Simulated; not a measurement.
Ionisation ladder of mendelevium, from Md XXIII to Md XLIV. Each ion is in the ground configuration listed by NIST, and IE = E(next ion) - E(this ion). All-electron calculation, non-relativistic Kohn-Sham, PBE, spin-polarised, spherical densities, point nucleus; open shells are filled with parallel spins first (spin-orbit coupling, left out, can overturn this in heavy ions); relativity is left out, which matters for an element this heavy. Program: a radial shooting solver on a logarithmic mesh with Libxc functionals.

[
 {"species": "Md XXIII", "configuration": "[Xe] 4f14 5d10 6s1", "E (hartree)": "-31871.3387", "IE, Delta-SCF (eV)": "438.88", "-e(HOMO) (eV)": "429.01", "HOMO": "6s up", "<r> HOMO (bohr)": "1.10", "IE, NIST (eV)": "486", "kind": "theory", "error (eV)": "-47.1"},
 {"species": "Md XXIV", "configuration": "[Xe] 4f14 5d10", "E (hartree)": "-31855.2102", "IE, Delta-SCF (eV)": "668.59", "-e(HOMO) (eV)": "652.27", "HOMO": "5d", "<r> HOMO (bohr)": "0.671", "IE, NIST (eV)": "659", "kind": "theory", "error (eV)": "+9.6"},
 {"species": "Md XXV", "configuration": "[Xe] 4f14 5d9", "E (hartree)": "-31830.6401", "IE, Delta-SCF (eV)": "701.40", "-e(HOMO) (eV)": "684.95", "HOMO": "5d down", "<r> HOMO (bohr)": "0.666", "IE, NIST (eV)": "690", "kind": "theory", "error (eV)": "+11.4"},
 {"species": "Md XXVI", "configuration": "[Xe] 4f14 5d8", "E (hartree)": "-31804.8639", "IE, Delta-SCF (eV)": "734.49", "-e(HOMO) (eV)": "717.90", "HOMO": "5d down", "<r> HOMO (bohr)": "0.660", "IE, NIST (eV)": "723", "kind": "theory", "error (eV)": "+11.5"},
 {"species": "Md XXVII", "configuration": "[Xe] 4f14 5d7", "E (hartree)": "-31777.8720", "IE, Delta-SCF (eV)": "767.80", "-e(HOMO) (eV)": "751.11", "HOMO": "5d down", "<r> HOMO (bohr)": "0.655", "IE, NIST (eV)": "760", "kind": "theory", "error (eV)": "+7.8"},
 {"species": "Md XXVIII", "configuration": "[Xe] 4f14 5d6", "E (hartree)": "-31749.6561", "IE, Delta-SCF (eV)": "801.28", "-e(HOMO) (eV)": "784.51", "HOMO": "5d down", "<r> HOMO (bohr)": "0.650", "IE, NIST (eV)": "794", "kind": "theory", "error (eV)": "+7.3"},
 {"species": "Md XXIX", "configuration": "[Xe] 4f14 5d5", "E (hartree)": "-31720.2095", "IE, Delta-SCF (eV)": "844.00", "-e(HOMO) (eV)": "826.68", "HOMO": "5d up", "<r> HOMO (bohr)": "0.645", "IE, NIST (eV)": "828", "kind": "theory", "error (eV)": "+16.0"},
 {"species": "Md XXX", "configuration": "[Xe] 4f14 5d4", "E (hartree)": "-31689.1930", "IE, Delta-SCF (eV)": "878.82", "-e(HOMO) (eV)": "861.37", "HOMO": "5d up", "<r> HOMO (bohr)": "0.640", "IE, NIST (eV)": "885", "kind": "theory", "error (eV)": "-6.2"},
 {"species": "Md XXXI", "configuration": "[Xe] 4f14 5d3", "E (hartree)": "-31656.8969", "IE, Delta-SCF (eV)": "913.88", "-e(HOMO) (eV)": "896.31", "HOMO": "5d up", "<r> HOMO (bohr)": "0.635", "IE, NIST (eV)": "920", "kind": "theory", "error (eV)": "-6.1"},
 {"species": "Md XXXII", "configuration": "[Xe] 4f14 5d2", "E (hartree)": "-31623.3126", "IE, Delta-SCF (eV)": "949.13", "-e(HOMO) (eV)": "931.48", "HOMO": "5d up", "<r> HOMO (bohr)": "0.631", "IE, NIST (eV)": "958", "kind": "theory", "error (eV)": "-8.9"},
 {"species": "Md XXXIII", "configuration": "[Xe] 4f14 5d1", "E (hartree)": "-31588.4326", "IE, Delta-SCF (eV)": "984.55", "-e(HOMO) (eV)": "966.82", "HOMO": "5d up", "<r> HOMO (bohr)": "0.626", "IE, NIST (eV)": "994", "kind": "theory", "error (eV)": "-9.5"},
 {"species": "Md XXXIV", "configuration": "[Xe] 4f14", "E (hartree)": "-31552.2511", "IE, Delta-SCF (eV)": "1143.8", "-e(HOMO) (eV)": "1125.5", "HOMO": "5p", "<r> HOMO (bohr)": "0.605", "IE, NIST (eV)": "1160", "kind": "theory", "error (eV)": "-16.2"},
 {"species": "Md XXXV", "configuration": "[Kr] 4d10 4f14 5s2 5p5", "E (hartree)": "-31510.2184", "IE, Delta-SCF (eV)": "1180.2", "-e(HOMO) (eV)": "1162.0", "HOMO": "5p down", "<r> HOMO (bohr)": "0.601", "IE, NIST (eV)": "1210", "kind": "theory", "error (eV)": "-29.8"},
 {"species": "Md XXXVI", "configuration": "[Kr] 4d10 4f14 5s2 5p4", "E (hartree)": "-31466.8478", "IE, Delta-SCF (eV)": "1216.5", "-e(HOMO) (eV)": "1198.3", "HOMO": "5p down", "<r> HOMO (bohr)": "0.598", "IE, NIST (eV)": "1250", "kind": "theory", "error (eV)": "-33.5"},
 {"species": "Md XXXVII", "configuration": "[Kr] 4d10 4f14 5s2 5p3", "E (hartree)": "-31422.1435", "IE, Delta-SCF (eV)": "1262.1", "-e(HOMO) (eV)": "1243.4", "HOMO": "5p up", "<r> HOMO (bohr)": "0.594", "IE, NIST (eV)": "1290", "kind": "theory", "error (eV)": "-27.9"},
 {"species": "Md XXXVIII", "configuration": "[Kr] 4d10 4f14 5s2 5p2", "E (hartree)": "-31375.7614", "IE, Delta-SCF (eV)": "1299.4", "-e(HOMO) (eV)": "1280.8", "HOMO": "5p up", "<r> HOMO (bohr)": "0.591", "IE, NIST (eV)": "1430", "kind": "theory", "error (eV)": "-130.6"},
 {"species": "Md XXXIX", "configuration": "[Kr] 4d10 4f14 5s2 5p1", "E (hartree)": "-31328.0089", "IE, Delta-SCF (eV)": "1336.6", "-e(HOMO) (eV)": "1318.0", "HOMO": "5p up", "<r> HOMO (bohr)": "0.588", "IE, NIST (eV)": "1480", "kind": "theory", "error (eV)": "-143.4"},
 {"species": "Md XL", "configuration": "[Kr] 4d10 4f14 5s2", "E (hartree)": "-31278.8914", "IE, Delta-SCF (eV)": "1443.3", "-e(HOMO) (eV)": "1424.3", "HOMO": "5s", "<r> HOMO (bohr)": "0.578", "IE, NIST (eV)": "1620", "kind": "theory", "error (eV)": "-176.7"},
 {"species": "Md XLI", "configuration": "[Kr] 4d10 4f14 5s1", "E (hartree)": "-31225.8511", "IE, Delta-SCF (eV)": "1484.7", "-e(HOMO) (eV)": "1465.6", "HOMO": "5s up", "<r> HOMO (bohr)": "0.575", "IE, NIST (eV)": "1660", "kind": "theory", "error (eV)": "-175.3"},
 {"species": "Md XLII", "configuration": "[Kr] 4d10 4f14", "E (hartree)": "-31171.2903", "IE, Delta-SCF (eV)": "2030.7", "-e(HOMO) (eV)": "1993.0", "HOMO": "4f", "<r> HOMO (bohr)": "0.284", "IE, NIST (eV)": "1840", "kind": "theory", "error (eV)": "+190.7"},
 {"species": "Md XLIII", "configuration": "[Kr] 4d10 4f13", "E (hartree)": "-31096.6634", "IE, Delta-SCF (eV)": "2106.8", "-e(HOMO) (eV)": "2068.6", "HOMO": "4f down", "<r> HOMO (bohr)": "0.281", "IE, NIST (eV)": "1930", "kind": "theory", "error (eV)": "+176.8"},
 {"species": "Md XLIV", "configuration": "[Kr] 4d10 4f12", "E (hartree)": "-31019.2400", "IE, Delta-SCF (eV)": "2183.8", "-e(HOMO) (eV)": "2145.2", "HOMO": "4f down", "<r> HOMO (bohr)": "0.279", "IE, NIST (eV)": "2020", "kind": "theory", "error (eV)": "+163.8"}
]

Reference values: NIST Atomic Spectra Database (exp. = measured, semi-emp. = semi-empirical, theory = theoretical value adopted there). The ionisation energy per charge of the ion left behind rises most, in proportion, at Md XXIV ([Xe] 4f14 5d10), from 19.082 to 27.858 eV. Relativity is left out here, which matters for elements this heavy. Open shells are spherical and high-spin; term and fine-structure splittings are not resolved.

Time and hardware: 23 timed runs behind this needed 0.17 to 0.25 s of wall time each (median 0.21 s), on one thread (processor not recorded).
